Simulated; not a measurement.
Ionisation ladder of thallium, from Tl66+ to Tl80+. Each ion is in the ground configuration listed by NIST, and IE = E(next ion) - E(this ion), with E = 0 for the bare nucleus. Method: scalar-relativistic Kohn-Sham, PBEsol, spin-polarised, spherical densities, finite nucleus; open shells are filled with parallel spins first (spin-orbit coupling, left out, can overturn this in heavy ions); Fermi nuclear charge, rms radius 5.4759 fm; computed with a radial shooting solver on a logarithmic mesh with Libxc functionals.

[
 {"species": "Tl66+", "configuration": "[Ne] 3s2 3p3", "IE, Delta-SCF (eV)": "7747.1", "-e(HOMO) (eV)": "7681.8", "HOMO": "3p up", "<r> HOMO (bohr)": "0.163", "IE, NIST (eV)": "7570", "kind": "theory", "error (eV)": "+177.1"},
 {"species": "Tl67+", "configuration": "[Ne] 3s2 3p2", "IE, Delta-SCF (eV)": "7884.8", "-e(HOMO) (eV)": "7819.9", "HOMO": "3p up", "<r> HOMO (bohr)": "0.163", "IE, NIST (eV)": "8260", "kind": "theory", "error (eV)": "-375.2"},
 {"species": "Tl68+", "configuration": "[Ne] 3s2 3p1", "IE, Delta-SCF (eV)": "8020.0", "-e(HOMO) (eV)": "7956.4", "HOMO": "3p up", "<r> HOMO (bohr)": "0.162", "IE, NIST (eV)": "8420", "kind": "theory", "error (eV)": "-400.0"},
 {"species": "Tl69+", "configuration": "[Ne] 3s2", "IE, Delta-SCF (eV)": "8756.0", "-e(HOMO) (eV)": "8697.5", "HOMO": "3s", "<r> HOMO (bohr)": "0.163", "IE, NIST (eV)": "8730", "kind": "theory", "error (eV)": "+26.0"},
 {"species": "Tl70+", "configuration": "[Ne] 3s1", "IE, Delta-SCF (eV)": "8905.6", "-e(HOMO) (eV)": "8846.5", "HOMO": "3s up", "<r> HOMO (bohr)": "0.163", "IE, NIST (eV)": "8880", "kind": "theory", "error (eV)": "+25.6"},
 {"species": "Tl71+", "configuration": "[Ne]", "IE, Delta-SCF (eV)": "19676.6", "-e(HOMO) (eV)": "19501.9", "HOMO": "2p", "<r> HOMO (bohr)": "0.0612", "IE, NIST (eV)": "19070", "kind": "theory", "error (eV)": "+606.6"},
 {"species": "Tl72+", "configuration": "[He] 2s2 2p5", "IE, Delta-SCF (eV)": "20044", "-e(HOMO) (eV)": "19870.2", "HOMO": "2p down", "<r> HOMO (bohr)": "0.0609", "IE, NIST (eV)": "19440", "kind": "theory", "error (eV)": "+603.6"},
 {"species": "Tl73+", "configuration": "[He] 2s2 2p4", "IE, Delta-SCF (eV)": "20403", "-e(HOMO) (eV)": "20234", "HOMO": "2p down", "<r> HOMO (bohr)": "0.0605", "IE, NIST (eV)": "19840", "kind": "theory", "error (eV)": "+563.4"},
 {"species": "Tl74+", "configuration": "[He] 2s2 2p3", "IE, Delta-SCF (eV)": "20892", "-e(HOMO) (eV)": "20710", "HOMO": "2p up", "<r> HOMO (bohr)": "0.0601", "IE, NIST (eV)": "20210", "kind": "theory", "error (eV)": "+681.6"},
 {"species": "Tl75+", "configuration": "[He] 2s2 2p2", "IE, Delta-SCF (eV)": "21269", "-e(HOMO) (eV)": "21088", "HOMO": "2p up", "<r> HOMO (bohr)": "0.0598", "IE, NIST (eV)": "22780", "kind": "theory", "error (eV)": "-1511.3"},
 {"species": "Tl76+", "configuration": "[He] 2s2 2p1", "IE, Delta-SCF (eV)": "21638", "-e(HOMO) (eV)": "21462", "HOMO": "2p up", "<r> HOMO (bohr)": "0.0595", "IE, NIST (eV)": "23250", "kind": "theory", "error (eV)": "-1611.8"},
 {"species": "Tl77+", "configuration": "[He] 2s2", "IE, Delta-SCF (eV)": "23908", "-e(HOMO) (eV)": "23768", "HOMO": "2s", "<r> HOMO (bohr)": "0.0661", "IE, NIST (eV)": "23850", "kind": "theory", "error (eV)": "+58.4"},
 {"species": "Tl78+", "configuration": "[He] 2s1", "IE, Delta-SCF (eV)": "24285", "-e(HOMO) (eV)": "24142", "HOMO": "2s up", "<r> HOMO (bohr)": "0.0659", "IE, NIST (eV)": "24234.1", "kind": "theory", "error (eV)": "+51.1"},
 {"species": "Tl79+", "configuration": "[He]", "IE, Delta-SCF (eV)": "97122", "-e(HOMO) (eV)": "96542", "HOMO": "1s", "<r> HOMO (bohr)": "0.0162", "IE, NIST (eV)": "96783.2", "kind": "theory", "error (eV)": "+338.4"},
 {"species": "Tl80+", "configuration": "1s1", "IE, Delta-SCF (eV)": "98722", "-e(HOMO) (eV)": "98137", "HOMO": "1s up", "<r> HOMO (bohr)": "0.0162", "IE, NIST (eV)": "98592.1", "kind": "theory", "error (eV)": "+130.0"}
]

Reference values: NIST Atomic Spectra Database (exp. = measured, semi-emp. = semi-empirical, theory = theoretical value adopted there). The ionisation energy per charge of the ion left behind rises most, in proportion, at Tl79+ ([He]), from 307.41 to 1214.0 eV. Open shells are spherical and high-spin; term and fine-structure splittings are not resolved. Spin-orbit splitting is averaged out at the scalar-relativistic level.

Timing: 15 timed runs behind this took 0.05 to 0.14 s of wall time each (median 0.12 s), on one thread (processor not recorded).
